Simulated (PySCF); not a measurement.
PySCF input:

```python
from pyscf import gto, scf, dft

mol = gto.M(
    atom='''
    Sn   -0.00320074    0.00045965   -0.03349655
    H     0.08911333   -1.51299313    0.81594046
    H     0.07092378    1.49001039    0.85888713
    ''',
    basis='def2-tzvpd',
    ecp='def2-tzvp',
    charge=1,
    spin=1,
    verbose=4,
)

mf = dft.UKS(mol, xc='tpssh').density_fit(auxbasis='def2-universal-jkfit')
mf.grids.level = 3
mf.conv_tol = 1e-9
mf.max_cycle = 100
mf.max_memory = 1500
mf.kernel()
if not mf.converged:
    mf = mf.newton()
    mf.kernel(mf.make_rdm1())
for _ in range(2):
    mo, _, stable, _ = mf.stability(return_status=True)
    if stable:
        break
    mf.kernel(mf.make_rdm1(mo, mf.mo_occ))
mf.analyze()
```

Problem. What final total energy does it print?

Solution. -215.07133 Eh (TPSSh/def2-TZVPD).
